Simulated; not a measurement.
All-electron atom: Th87+ in [He] 2s1. All-electron calculation, scalar-relativistic Kohn-Sham, r2SCAN, spin-polarised, spherical densities, finite nucleus; open shells are filled with parallel spins first (spin-orbit coupling, left out, can overturn this in heavy ions); meta-GGA in the generalised Kohn-Sham scheme; Fermi nuclear charge, rms radius 5.7848 fm. Program: a radial shooting solver on a logarithmic mesh with Libxc functionals. Some entries of the table are withheld. Estimate them.

orbital  occ.  eigenvalue (hartree)  <r> (bohr)
1s up       1                   (1)         (2)
1s down     1                   (3)         (4)
2s up       1             -1141.349     0.05697
2p up       0             -1024.990     0.05207
3s up       0             -481.9447      0.1336

Answer. 
(1) 1s up eigenvalue (hartree): -4500.569
(2) 1s up <r> (bohr): 0.01404
(3) 1s down eigenvalue (hartree): -4499.292
(4) 1s down <r> (bohr): 0.01404

Run time: the calculation behind this took 0.04 s of wall time on one thread (processor not recorded).
